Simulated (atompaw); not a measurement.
# iodine (I) PAW (atompaw): all-electron and pseudo phase curves

iodine, PAW, made with atompaw 4.2.0.5 (LDA (PW92), scalar-relativistic). Core [Kr], reference 4d10 5s2 5p4 (charge +1). Waves: 5s (bound): rc 1.75 bohr; 5s channel at -0.95 Ry: rc 1.75 bohr; 5p (bound): rc 1.75 bohr; 5p channel at 4 Ry: rc 1.75 bohr; 4d (bound): rc 1.70 bohr; 4d channel at -3.8 Ry: rc 1.70 bohr. Local part: troulliermartins scheme with l = 3 at 1 Ry, radius 1.70 bohr. Core correction: smooth core density matched at 1.25 bohr. Augmentation charge: gaussian compensation charge, radius 1.30 bohr; PAW radius 1.75 bohr; waves and projectors: custom polynom2 7 10 vanderbiltortho.

The phase is arctan(r·u′/u) with u = r·R(r), unwrapped; energies in Ry, scanned from -6 to 5 Ry. A pole is an energy at which the radial function vanishes at the test radius. The pseudo phase is shifted by a multiple of π to meet the all-electron one at the reference energy, and phase errors are pseudo minus all-electron; the curves can meet again beyond the range given. Levels narrower than the energy grid can be missing from the lists of poles.

For each channel, where are the poles, and over which energies does the pseudopotential scatter like the atom?

```json
{"channel": "s", "radius (bohr)": "1.76", "reference energy (Ry)": "-1.95", "poles, all-electron": "3.61", "poles, pseudo": "3.59", "unbroken range about the reference energy with phases within 0.05 rad": "the whole range", "phase error 1 Ry above the reference energy (rad)": "+0.000"}
{"channel": "p", "radius (bohr)": "1.76", "reference energy (Ry)": "-1.14", "poles, all-electron": "none", "poles, pseudo": "none", "unbroken range about the reference energy with phases within 0.05 rad": "the whole range", "phase error 1 Ry above the reference energy (rad)": "-0.001"}
{"channel": "d", "radius (bohr)": "1.76", "reference energy (Ry)": "-4.40", "poles, all-electron": "-3.99", "poles, pseudo": "-3.99", "unbroken range about the reference energy with phases within 0.05 rad": "the whole range", "phase error 1 Ry above the reference energy (rad)": "+0.000"}
```

Note: ghost states, extra bound levels that the all-electron valence spectrum of the same l lacks: p at -273.2 eV, s at -267.0 eV. A true bound ghost makes a file unfit for plane-wave use.

Phases in the s channel:

```tsv
E (Ry)	all-electron	pseudo
-6.00	1.220	1.219
-5.52	1.186	1.186
-5.04	1.143	1.143
-4.56	1.086	1.086
-4.08	1.008	1.007
-3.60	0.892	0.892
-3.12	0.712	0.712
-2.64	0.420	0.420
-2.16	-0.019	-0.019
-1.68	-0.500	-0.500
-1.20	-0.857	-0.857
-0.72	-1.080	-1.080
-0.24	-1.220	-1.220
0.24	-1.313	-1.313
0.72	-1.380	-1.380
1.20	-1.430	-1.430
1.68	-1.469	-1.469
2.16	-1.500	-1.501
2.64	-1.527	-1.527
3.12	-1.550	-1.551
3.60	-1.570	-1.571
4.08	-1.589	-1.590
4.56	-1.606	-1.608
```

Time and hardware: the atompaw run behind this took 2.8 s (wall time) on one thread (processor not recorded).
